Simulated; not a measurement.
Species: Cf I. Configuration: [Rn] 5f10 7s2. Calculated with a radial shooting solver on a logarithmic mesh with Libxc functionals: Dirac Kohn-Sham, PBE, spin-unpolarised, spherical densities, point nucleus; open shells fill j = l - 1/2 first.

Unscreened Slater integrals over Kohn-Sham orbitals (eV). Large and small components are both included.

integral,value
"F0(5f7/2,5f7/2)",20.331
"F2(5f7/2,5f7/2)",9.8195
"F4(5f7/2,5f7/2)",6.3377
"F6(5f7/2,5f7/2)",4.6292
"F0(5f7/2,7s1/2)",7.9649
"G3(5f7/2,7s1/2)",0.45472
"F0(5f7/2,5f5/2)",20.745
"F2(5f7/2,5f5/2)",10.049
"F4(5f7/2,5f5/2)",6.4952
"G2(5f7/2,5f5/2)",10.033
"G4(5f7/2,5f5/2)",6.4872
"G6(5f7/2,5f5/2)",4.7421
"F0(5f7/2,6p3/2)",15.905
"F2(5f7/2,6p3/2)",6.8055
"G2(5f7/2,6p3/2)",4.4880
"G4(5f7/2,6p3/2)",3.2683
"F0(7s1/2,7s1/2)",6.2405
"F0(7s1/2,5f5/2)",7.9931
"G3(7s1/2,5f5/2)",0.40658
"F0(7s1/2,6p3/2)",7.7455
"G1(7s1/2,6p3/2)",0.90205
"F0(5f5/2,5f5/2)",21.178
"F2(5f5/2,5f5/2)",10.301
"F4(5f5/2,5f5/2)",6.6699
"F0(5f5/2,6p3/2)",16.098
"F2(5f5/2,6p3/2)",6.7646
"G2(5f5/2,6p3/2)",4.2946
"G4(5f5/2,6p3/2)",3.1545
"F0(6p3/2,6p3/2)",14.059
"F2(6p3/2,6p3/2)",7.6269

The run behind this took 0.26 s of wall time on one thread (processor not recorded).
